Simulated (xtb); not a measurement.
xtb input (GFN2-xTB):

```bash
xtb mol.xyz --gfn 2 --sp --chrg 0 --uhf 1
```
mol.xyz:
```
2

Na    -0.00000000    -0.00000000    -0.86395243
O      0.00000000     0.00000000     1.18793459
```

Output:

```
           -------------------------------------------------
          |                Calculation Setup                |
           -------------------------------------------------

           -------------------------------------------------
          |                 G F N 2 - x T B                 |
           -------------------------------------------------

        Reference                      10.1021/acs.jctc.8b01176
      * Hamiltonian:
        H0-scaling (s, p, d)           1.850000    2.230000    2.230000
        zeta-weighting                 0.500000
      * Dispersion:
        s8                             2.700000
        a1                             0.520000
        a2                             5.000000
        s9                             5.000000
      * Repulsion:
        kExp                           1.500000    1.000000
        rExp                           1.000000
      * Coulomb:
        alpha                          2.000000
        third order                    shell-resolved
        anisotropic                    true
        a3                             3.000000
        a5                             4.000000
        cn-shift                       1.200000
        cn-exp                         4.000000
        max-rad                        5.000000

          ...................................................
          :                      SETUP                      :
          :.................................................:
          :  # basis functions                   8          :
          :  # atomic orbitals                   8          :
          :  # shells                            4          :
          :  # electrons                         7          :
          :  max. iterations                   250          :
          :  Hamiltonian                  GFN2-xTB          :
          :  restarted?                      false          :
          :  GBSA solvation                  false          :
          :  PC potential                    false          :
          :  electronic temp.          300.0000000     K    :
          :  accuracy                    1.0000000          :
          :  -> integral cutoff          0.2500000E+02      :
          :  -> integral neglect         0.1000000E-07      :
          :  -> SCF convergence          0.1000000E-05 Eh   :
          :  -> wf. convergence          0.1000000E-03 e    :
          :  Broyden damping             0.4000000          :
          :  net charge                          0          :
          :  unpaired electrons                  1          :
          ...................................................

 iter      E             dE          RMSdq      gap      omega  full diag
   1     -4.1332004 -0.413320E+01  0.618E+00    1.21       0.0  T
   2     -4.1430090 -0.980854E-02  0.574E+00    2.80       1.0  T
   3     -4.1503189 -0.730988E-02  0.353E+00    1.99       1.0  T
   4     -4.1474380  0.288091E-02  0.126E+00    1.44       1.0  T
   5     -4.1505605 -0.312250E-02  0.679E-01    1.94       1.0  T
   6     -4.1509922 -0.431763E-03  0.182E-01    1.82       1.0  T
   7     -4.1510303 -0.381259E-04  0.753E-02    1.79       1.0  T
   8     -4.1510379 -0.750929E-05  0.204E-02    1.78       3.5  T
   9     -4.1510384 -0.568836E-06  0.181E-03    1.77      39.1  T
  10     -4.1510384  0.942130E-09  0.847E-04    1.77      83.5  T
  11     -4.1510384 -0.101160E-08  0.256E-05    1.77    2764.4  T

   *** convergence criteria satisfied after 11 iterations ***

         #    Occupation            Energy/Eh            Energy/eV
      -------------------------------------------------------------
         1        2.0000           -0.5608921             -15.2627
         2        1.9993           -0.3591681              -9.7735
         3        1.5003           -0.3521995              -9.5838
         4        1.5003           -0.3521995              -9.5838 (HOMO)
         5                         -0.2870683              -7.8115 (LUMO)
         6                         -0.1035984              -2.8191
         7                         -0.1035984              -2.8191
         8                          0.0419917               1.1427
      -------------------------------------------------------------
                  HL-Gap            0.0651312 Eh            1.7723 eV
             Fermi-level           -0.3357536 Eh           -9.1363 eV

 SCC (total)                   0 d,  0 h,  0 min,  0.002 sec
 SCC setup                      ...        0 min,  0.000 sec (  6.975%)
 Dispersion                     ...        0 min,  0.000 sec (  2.390%)
 classical contributions        ...        0 min,  0.000 sec (  1.282%)
 integral evaluation            ...        0 min,  0.000 sec (  8.455%)
 iterations                     ...        0 min,  0.001 sec ( 60.319%)
 molecular gradient             ...        0 min,  0.000 sec ( 12.013%)
 printout                       ...        0 min,  0.000 sec (  7.760%)

         :::::::::::::::::::::::::::::::::::::::::::::::::::::
         ::                     SUMMARY                     ::
         :::::::::::::::::::::::::::::::::::::::::::::::::::::
         :: total energy              -4.149452156178 Eh    ::
         :: gradient norm              0.021842613824 Eh/a0 ::
         :: HOMO-LUMO gap              1.772310231582 eV    ::
         ::.................................................::
         :: SCC energy                -4.151038427491 Eh    ::
         :: -> isotropic ES            0.106335211406 Eh    ::
         :: -> anisotropic ES          0.003733450452 Eh    ::
         :: -> anisotropic XC         -0.000223358442 Eh    ::
         :: -> dispersion             -0.000214578481 Eh    ::
         :: repulsion energy           0.001586271313 Eh    ::
         :: add. restraining           0.000000000000 Eh    ::
         :: total charge               0.000000000651 e     ::
         :::::::::::::::::::::::::::::::::::::::::::::::::::::

           -------------------------------------------------
          |                Property Printout                |
           -------------------------------------------------

    * Orbital Energies and Occupations

         #    Occupation            Energy/Eh            Energy/eV
      -------------------------------------------------------------
         1        2.0000           -0.5608921             -15.2627
         2        1.9993           -0.3591681              -9.7735
         3        1.5003           -0.3521995              -9.5838
         4        1.5003           -0.3521995              -9.5838 (HOMO)
         5                         -0.2870683              -7.8115 (LUMO)
         6                         -0.1035984              -2.8191
         7                         -0.1035984              -2.8191
         8                          0.0419917               1.1427
      -------------------------------------------------------------
                  HL-Gap            0.0651312 Eh            1.7723 eV
             Fermi-level           -0.3357536 Eh           -9.1363 eV

     #   Z          covCN         q      C6AA      α(0)
     1  11 Na       0.653     0.646   117.542    38.172
     2   8 O        0.653    -0.646    27.392     7.010

 Mol. C6AA /au·bohr⁶  :        212.233417
 Mol. C8AA /au·bohr⁸  :      19296.046227
 Mol. α(0) /au        :         45.182097

Wiberg/Mayer (AO) data.
largest (>0.10) Wiberg bond orders for each atom

 ---------------------------------------------------------------------------
     #   Z sym  total        # sym  WBO       # sym  WBO       # sym  WBO
 ---------------------------------------------------------------------------
     1  11 Na   0.624 --     2 O    0.624
Note: The following floating-point exceptions are signalling: IEEE_DENORMAL
normal termination of xtb
     2   8 O    0.624 --     1 Na   0.624
 ---------------------------------------------------------------------------

Topologies differ in total number of bonds
Writing topology from bond orders to xtbtopo.mol

molecular dipole:
                 x           y           z       tot (Debye)
 q only:        0.000       0.000      -2.505
   full:       -0.000       0.000      -2.846       7.234
molecular quadrupole (traceless):
                xx          xy          yy          xz          yz          zz
 q only:        0.767       0.000       0.767       0.000       0.000      -1.533
  q+dip:        0.364       0.000       0.364       0.000      -0.000      -0.727
   full:        0.787       0.000       0.787       0.000      -0.000      -1.573

           -------------------------------------------------
          | TOTAL ENERGY               -4.149452156178 Eh   |
          | GRADIENT NORM               0.021842613824 Eh/α |
          | HOMO-LUMO GAP               1.772310231582 eV   |
           -------------------------------------------------

------------------------------------------------------------------------
------------------------------------------------------------------------
 total:
 SCF:
```
